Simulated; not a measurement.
Species: Ac3+. Configuration: [Xe] 4f14 5d9.75 6s2 6p6 7s0.25 (fractional occupations, a model configuration). All-electron calculation, Dirac Kohn-Sham, PBE, spin-unpolarised, spherical densities, finite nucleus; open shells fill j = l - 1/2 first; Fermi nuclear charge, rms radius 5.6697 fm. Program: a radial shooting solver on a logarithmic mesh with Libxc functionals.

Radial electron density D(r) = 4 pi r^2 rho(r):

```
   r/bohr * D(r) (the largest magnitude, 171, reaches the edge; | marks zero)
0.0005625 |  *
  0.00066 |  *
0.0007684 |   *
0.0009017 |    *
  0.00105 |      *
 0.001232 |       *
 0.001434 |         *
 0.001683 |           *
 0.001959 |              *
 0.002299 |                 *
 0.002698 |                    *
 0.003141 |                       *
 0.003686 |                           *
 0.004291 |                               *
 0.005036 |                                   *
 0.005862 |                                      *
  0.00688 |                                        *
 0.008009 |                                          *
 0.009399 |                                           *
  0.01103 |                                          *
  0.01284 |                                         *
  0.01507 |                                       *
  0.01754 |                                      *
  0.02058 |                                      *
  0.02396 |                                        *
  0.02812 |                                            *
  0.03274 |                                                *
  0.03842 |                                                     *
  0.04509 |                                                      *
  0.05249 |                                                    *
  0.06159 |                                               *
   0.0717 |                                            *
  0.08415 |                                            *
  0.09796 |                                               *
    0.115 |                                                   *
   0.1338 |                                                   *
    0.157 |                                            *
   0.1843 |                                   *
   0.2146 |                               *
   0.2518 |                                 *
   0.2931 |                                    *
    0.344 |                                   *
   0.4004 |                            *
   0.4699 |                   *
   0.5471 |             *
    0.642 |           *
   0.7534 |          *
    0.877 |        *
    1.029 |     *
    1.198 |   *
    1.406 |  *
    1.637 |  *
    1.921 | *
    2.236 |*
    2.624 |*
     3.08 *
    3.585 *
    4.207 *
    4.898 *
    5.748 *
    6.691 *
    7.852 *
```

D(r) has 4 maxima, at r = 0.00940, 0.0440, 0.123, 0.308 bohr, and minima at 0.0190, 0.0783, 0.220 bohr, inside which lie 2.06, 10.98, 30.13 electrons.

Time and hardware: the run behind this took 0.27 s of wall time on one thread (processor not recorded).
